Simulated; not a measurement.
Results at the PBE0-D4/def2-TZVP geometry: size of the dipole moment (B3LYP/def2-TZVPP) 0.74 D; HOMO–LUMO gap (PBE0/def2-TZVPP) 6.21 eV; LUMO energy (B3LYP/def2-TZVPP) -1.97 eV.

Q: Which molecule gave them?
A. `NC(F)S`
B. `FC(F)=[CH][AlH2]`
C. `F[Si]1([SeH])CO1`
D. `O[CH]1[CH2][Al]1[Cl]`

A: B. The others give `NC(F)S`: 1.97, 7.48, -0.16; `F[Si]1([SeH])CO1`: 1.99, 6.95, -0.83; `O[CH]1[CH2][Al]1[Cl]`: 1.27, 4.75, -1.43.

B3LYP here is the variant with VWN-RPA as its local correlation; programs differ in this.

Wall-clock times of runs on species here: PBE0-D4/def2-TZVP vibrational analysis (2 runs), 85 s to 2.3 min each. They ran on 2 threads of Arm Neoverse V1 or Arm Neoverse V2. Shared hosts; development build.
